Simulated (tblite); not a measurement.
C5H11OS (doublet state).
Structure used (GFN2-xTB), in Å, numbered top down from 1:
```
atom  x, y, z in Å
C1    -0.2564    2.1169   -0.4965
O2    -0.3222    0.8034   -0.8383
C3    -0.4888   -0.1454    0.1691
C4    -1.7103    0.1110    1.0456
C5    -0.5647   -1.5091   -0.5041
S6     0.9918   -0.0927    1.3283
C7     2.3404   -0.3284    0.1391
H8     0.0007    2.7527   -1.3206
H9    -0.0294    2.3935    0.5169
H10   -2.6035    0.1348    0.4243
H11   -1.6190    1.0588    1.5687
H12   -1.8018   -0.6829    1.7807
H13   -1.4967   -1.5894   -1.0596
H14   -0.5254   -2.2941    0.2455
H15    0.2593   -1.6333   -1.2021
H16    2.4607   -1.3849   -0.0842
H17    2.1172    0.2384   -0.7601
H18    3.2394    0.0570    0.6090
```

All values are computed: GFN2-xTB (tblite) harmonic vibrations without scaling, gas phase. This tight-binding method is rough: wavenumbers can miss measured ones by several per cent, in bad cases by 10 to 20. One conformer, not necessarily the lowest. Open shells enter through the occupations alone, without spin polarisation, and single modes of such species can be off by tens of per cent.

Harmonic wavenumbers (cm⁻¹): 77.4, 123.5, 141.3, 156.6, 193.1, 206.5, 226.7, 253.6, 290.2, 329.7, 365.1, 422.7, 497.9, 514.1, 568.6, 736.7, 803.9, 943.1, 948.7, 952.7, 956.8, 1002.1, 1088.3, 1125.4, 1182.7, 1208.9, 1249.9, 1314.7, 1361.0, 1390.1, 1402.4, 1444.7, 1454.9, 1466.3, 1472.5, 1478.8, 1491.7, 3020.9, 3024.0, 3028.6, 3033.1, 3047.5, 3051.2, 3053.9, 3056.7, 3058.7, 3102.9, 3168.9.

A = 2564, B = 1911, C = 1649 MHz; mass 119.053 u (most abundant isotopes); point group C1, symmetry number 1; spin multiplicity 2.

**Question.** Zero-point energy?

**Answer.** Half the sum of the wavenumbers: 32245 cm⁻¹ = 92.19 kcal/mol.

**Question.** Give the ideal-gas entropy at 273.15 K and 1 bar in the rigid-rotor, harmonic-oscillator model (classical rotation).

**Answer.** Translation 39.83, rotation 27.82, vibration 25.63, spin (R ln 2) 1.38: S = 94.6 cal/(mol K).

**Question.** And Cp and H(273.15 K) − H(0)?

**Answer.** Cp = 36.22 cal/(mol K), of which vibrations give 28.28 (their classical limit is 48 R = 95.4); H(273.15 K) − H(0) = 6.15 kcal/mol without the zero-point energy, 3.98 from vibrations.

**Question.** What must be added to the electronic energy to get the Gibbs energy at 273.15 K and 1 bar?

**Answer.** ZPE + [H(273.15 K) − H(0)] − T·S = 92.19 + 6.15 − 25.85 = 72.49 kcal/mol.

**Question.** Blend soft modes into free rotors: weight 1/[1 + (100 cm⁻¹/ν̃)⁴] for the oscillator and the rest for a rotor with moment μB/(μ + B), μ = h/(8π²ν), B = 10⁻⁴⁴ kg m². What vibrational entropy results?

**Answer.** 24.96 cal/(mol K) in place of 25.63, which changes −T·S at 273.15 K by +0.18 kcal/mol.

Hindered rotation and anharmonicity are outside this model. Other conformers, if any are populated, would add a mixing term that is left out. The structure is chiral; the term R ln 2 for an equal mix with its mirror image is left out.

Run time: the GFN2-xTB harmonic vibrations run behind this (18 atoms in its input) took 0.52 s on one thread of Arm Neoverse V2. The host was shared with other jobs, which can slow a run.
